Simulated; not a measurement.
Values are calculated unless marked as measured or tabulated.
Problem. Valence configurations of Po2+. Level of theory: non-relativistic Kohn-Sham, PBE, spin-polarised, spherical densities, point nucleus; open shells are filled with parallel spins first (spin-orbit coupling, left out, can overturn this in heavy ions); relativity is left out, which matters for an element this heavy (a radial shooting solver on a logarithmic mesh with Libxc functionals). Order these by energy: [Hg] 6p2; [Xe] 4f13 5d9 6s1.5 6p4.5; [Xe] 4f14 5d9 6s2 6p3; [Xe] 4f14 5d10 6s0.5 6p3.5; [Xe] 4f14 5d9 6s1.5 6p3.5; [Xe] 4f14 5d10 6s1 6p3; [Xe] 4f14 5d10 6s1.5 6p2.5; [Xe] 4f12 5d9 6s1.5 6p5.5; [Xe] 4f13 5d10 6s2 6p3; [Xe] 4f12 5d10 6s2 6p4.

Solution. From the lowest, in eV above it: [Hg] 6p2 0.000; [Xe] 4f14 5d10 6s1.5 6p2.5 3.269; [Xe] 4f14 5d10 6s1 6p3 6.216; [Xe] 4f14 5d10 6s0.5 6p3.5 11.831; [Xe] 4f14 5d9 6s2 6p3 35.113; [Xe] 4f14 5d9 6s1.5 6p3.5 39.605; [Xe] 4f13 5d10 6s2 6p3 201.90; [Xe] 4f13 5d9 6s1.5 6p4.5 249.52; [Xe] 4f12 5d10 6s2 6p4 426.14; [Xe] 4f12 5d9 6s1.5 6p5.5 479.61. NIST lists [Hg] 6p2 as the ground configuration; this level of theory agrees among the configurations tried. The energies are those of spherical high-spin densities, not of single terms. Relativity is left out, which favours d and f over s occupation in heavy atoms.

Time and hardware: 10 timed runs behind this needed 0.22 to 0.24 s of wall time each (median 0.23 s), on one thread (processor not recorded).
